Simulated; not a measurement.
```xyz
11

C    -0.1554   -1.0997   -0.9619
C    -0.3125   -0.1204    0.1641
O    -1.6600    0.0168    0.4554
Si    0.9314    1.2222    0.4983
S     0.7887   -0.4996    1.6784
H    -0.5826   -2.0664   -0.6830
H     0.8937   -1.2405   -1.2195
H    -0.6908   -0.7280   -1.8395
H    -1.7670    0.6071    1.2073
H     2.1205    1.4102   -0.3666
H     0.4340    2.4983    1.0671
```

Charge 0, multiplicity 1.

(1) List the B3LYP/def2-TZVPP orbital energies in eV. (Best estimate.)

## Answers

(1) The calculation gave: Occupied: -2417.49, -1799.58, -521.16, -279.30, -276.88, -215.50, -160.04, -159.98, -159.87, -144.11, -99.46, -99.41, -99.40, -28.79, -21.66, -19.57, -16.32, -14.81, -13.28, -12.15, -11.94, -10.99, -10.22, -10.15, -10.00, -8.29, -7.02, -6.68. Lowest empty: -0.72, -0.16, 0.41, 1.12, 1.34, 1.52, 2.10, 2.96.

B3LYP here is the variant with VWN-RPA as its local correlation; programs differ in this.
